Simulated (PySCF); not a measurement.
Field gradients from PBE0/pcSseg-1 densities (PySCF, non-relativistic) at GFN2-xTB geometries, isolated species, one conformer each; χzz is the principal value of largest magnitude, with Q(17O) = −0.0256 b, Q(14N) = 0.02044 b, Q(35Cl) = −0.0817 b. GFN2-xTB bond lengths can be off by several hundredths of an ångström, more for odd bonds, and the gradients follow them. A larger basis could move these couplings by a tenth or more.

Task: These 17O couplings (χzz in MHz, η) are listed in rising order: (-10.32, 0.35); (-9.068, 0.42); (6.383, 0.50); (6.854, 0.56); (9.756, 0.12); (12.14, 0.55). Assign them to: the oxygen bonded to C of `O=C=C(Cl)C(Cl)(Cl)[SiH2]Cl`; O4 (carbonyl oxygen) in `[CH:1]#[C:2][C:3](=[O:4])[O:5][Si@@H:6]([CH3:7])[NH:8][CH:9]=[O:10]`; O2 (ester single-bonded oxygen) in `[CH3:1][O:2][C:3](=[O:4])[C@@:5]([SiH3:6])([C:7]#[N:8])[CH:9]=[O:10]`; the oxygen bonded to C of `O=C=C(Cl)[SiH2]C(Cl)(Cl)Cl`; O5 (silanol oxygen) in `[O:1]=[C:2]1[NH:3][Si@H:4]([OH:5])[NH:6][SiH2:7][NH:8][SiH2:9]1`; the aldehyde oxygen of `N#C[C@@H]([SiH3])C=O`.

Result: -10.32 MHz, η 0.35: O2 (ester single-bonded oxygen) in `[CH3:1][O:2][C:3](=[O:4])[C@@:5]([SiH3:6])([C:7]#[N:8])[CH:9]=[O:10]`; -9.068 MHz, η 0.42: O5 (silanol oxygen) in `[O:1]=[C:2]1[NH:3][Si@H:4]([OH:5])[NH:6][SiH2:7][NH:8][SiH2:9]1`; 6.383 MHz, η 0.50: the oxygen bonded to C of `O=C=C(Cl)[SiH2]C(Cl)(Cl)Cl`; 6.854 MHz, η 0.56: the oxygen bonded to C of `O=C=C(Cl)C(Cl)(Cl)[SiH2]Cl`; 9.756 MHz, η 0.12: O4 (carbonyl oxygen) in `[CH:1]#[C:2][C:3](=[O:4])[O:5][Si@@H:6]([CH3:7])[NH:8][CH:9]=[O:10]`; 12.14 MHz, η 0.55: the aldehyde oxygen of `N#C[C@@H]([SiH3])C=O`.

Task: These 14N couplings (χzz in MHz, η) are listed in rising order: (-5.896, 0.80); (-5.014, 0.82); (-4.656, 0.10); (-3.973, 0.10); (-3.133, 0.62); (-2.997, 0.39). Assign them to: the pyridine-type nitrogen of `CC(=O)c1nocc1O[SiH3]`; N3 (nitrogen bound to a carbonyl carbon) in `[O:1]=[C:2]1[NH:3][Si@H:4]([OH:5])[NH:6][SiH2:7][NH:8][SiH2:9]1`; N2 (C=N nitrogen) in `[CH2:1]=[N:2][Si@:3]([OH:4])([NH:5][CH3:6])[N:7]([CH3:8])[CH3:9]`; the nitrile nitrogen of `COC(=O)[C@@]([SiH3])(C#N)C=O`; the amide nitrogen of `C=CO/C=C\NC=O`; the amide nitrogen of `C#CC(=O)O[Si@@H](C)NC=O`.

Result: -5.896 MHz, η 0.80: the pyridine-type nitrogen of `CC(=O)c1nocc1O[SiH3]`; -5.014 MHz, η 0.82: N2 (C=N nitrogen) in `[CH2:1]=[N:2][Si@:3]([OH:4])([NH:5][CH3:6])[N:7]([CH3:8])[CH3:9]`; -4.656 MHz, η 0.10: the nitrile nitrogen of `COC(=O)[C@@]([SiH3])(C#N)C=O`; -3.973 MHz, η 0.10: the amide nitrogen of `C=CO/C=C\NC=O`; -3.133 MHz, η 0.62: N3 (nitrogen bound to a carbonyl carbon) in `[O:1]=[C:2]1[NH:3][Si@H:4]([OH:5])[NH:6][SiH2:7][NH:8][SiH2:9]1`; -2.997 MHz, η 0.39: the amide nitrogen of `C#CC(=O)O[Si@@H](C)NC=O`.

Task: These 35Cl couplings (χzz in MHz, η) are listed in rising order: (-85.40, 0.10); (-81.27, 0.02); (-42.07, 0.03); (-38.13, 0.05). Assign them to: Cl7 (chlorine of a CCl3 group) in `[O:1]=[C:2]=[C:3]([Cl:4])[SiH2:5][C:6]([Cl:7])([Cl:8])[Cl:9]`; the silicon-bound chlorine of `C=N[Si@](Cl)(C#CC)N(C)C`; the silicon-bound chlorine of `[SiH3][SiH2][Si@@H]([SiH3])[SiH2]Cl`; Cl4 (vinyl chlorine) in `[O:1]=[C:2]=[C:3]([Cl:4])[C:5]([Cl:6])([Cl:7])[SiH2:8][Cl:9]`.

Result: -85.40 MHz, η 0.10: Cl4 (vinyl chlorine) in `[O:1]=[C:2]=[C:3]([Cl:4])[C:5]([Cl:6])([Cl:7])[SiH2:8][Cl:9]`; -81.27 MHz, η 0.02: Cl7 (chlorine of a CCl3 group) in `[O:1]=[C:2]=[C:3]([Cl:4])[SiH2:5][C:6]([Cl:7])([Cl:8])[Cl:9]`; -42.07 MHz, η 0.03: the silicon-bound chlorine of `[SiH3][SiH2][Si@@H]([SiH3])[SiH2]Cl`; -38.13 MHz, η 0.05: the silicon-bound chlorine of `C=N[Si@](Cl)(C#CC)N(C)C`.

All sites together:

| nucleus | site | Vzz (au) | η | χzz (MHz) |
| --- | --- | --- | --- | --- |
| 17O | the oxygen bonded to C of O=C=C(Cl)C(Cl)(Cl)[SiH2]Cl | -1.139 | 0.56 | 6.854 |
| 17O | O4 (carbonyl oxygen) in [CH:1]#[C:2][C:3](=[O:4])[O:5][Si@@H:6]([CH3:7])[NH:8][CH:9]=[O:10] | -1.622 | 0.12 | 9.756 |
| 17O | O2 (ester single-bonded oxygen) in [CH3:1][O:2][C:3](=[O:4])[C@@:5]([SiH3:6])([C:7]#[N:8])[CH:9]=[O:10] | 1.716 | 0.35 | -10.32 |
| 17O | the oxygen bonded to C of O=C=C(Cl)[SiH2]C(Cl)(Cl)Cl | -1.061 | 0.50 | 6.383 |
| 17O | O5 (silanol oxygen) in [O:1]=[C:2]1[NH:3][Si@H:4]([OH:5])[NH:6][SiH2:7][NH:8][SiH2:9]1 | 1.507 | 0.42 | -9.068 |
| 17O | the aldehyde oxygen of N#C[C@@H]([SiH3])C=O | -2.018 | 0.55 | 12.14 |
| 14N | the pyridine-type nitrogen of CC(=O)c1nocc1O[SiH3] | -1.228 | 0.80 | -5.896 |
| 14N | N3 (nitrogen bound to a carbonyl carbon) in [O:1]=[C:2]1[NH:3][Si@H:4]([OH:5])[NH:6][SiH2:7][NH:8][SiH2:9]1 | -0.652 | 0.62 | -3.133 |
| 14N | N2 (C=N nitrogen) in [CH2:1]=[N:2][Si@:3]([OH:4])([NH:5][CH3:6])[N:7]([CH3:8])[CH3:9] | -1.044 | 0.82 | -5.014 |
| 14N | the nitrile nitrogen of COC(=O)[C@@]([SiH3])(C#N)C=O | -0.969 | 0.10 | -4.656 |
| 14N | the amide nitrogen of C=CO/C=C\NC=O | -0.827 | 0.10 | -3.973 |
| 14N | the amide nitrogen of C#CC(=O)O[Si@@H](C)NC=O | -0.624 | 0.39 | -2.997 |
| 35Cl | Cl7 (chlorine of a CCl3 group) in [O:1]=[C:2]=[C:3]([Cl:4])[SiH2:5][C:6]([Cl:7])([Cl:8])[Cl:9] | 4.233 | 0.02 | -81.27 |
| 35Cl | the silicon-bound chlorine of C=N[Si@](Cl)(C#CC)N(C)C | 1.986 | 0.05 | -38.13 |
| 35Cl | the silicon-bound chlorine of [SiH3][SiH2][Si@@H]([SiH3])[SiH2]Cl | 2.192 | 0.03 | -42.07 |
| 35Cl | Cl4 (vinyl chlorine) in [O:1]=[C:2]=[C:3]([Cl:4])[C:5]([Cl:6])([Cl:7])[SiH2:8][Cl:9] | 4.449 | 0.10 | -85.40 |

Cost: 11 timed runs behind this (PBE0/pcSseg-1 NMR shielding; inputs of 11 to 22 atoms) took 11 s to 1.8 min of wall time each (median 53 s), on one thread of various Arm Neoverse processors. The hosts were shared with other jobs, which can slow a run.
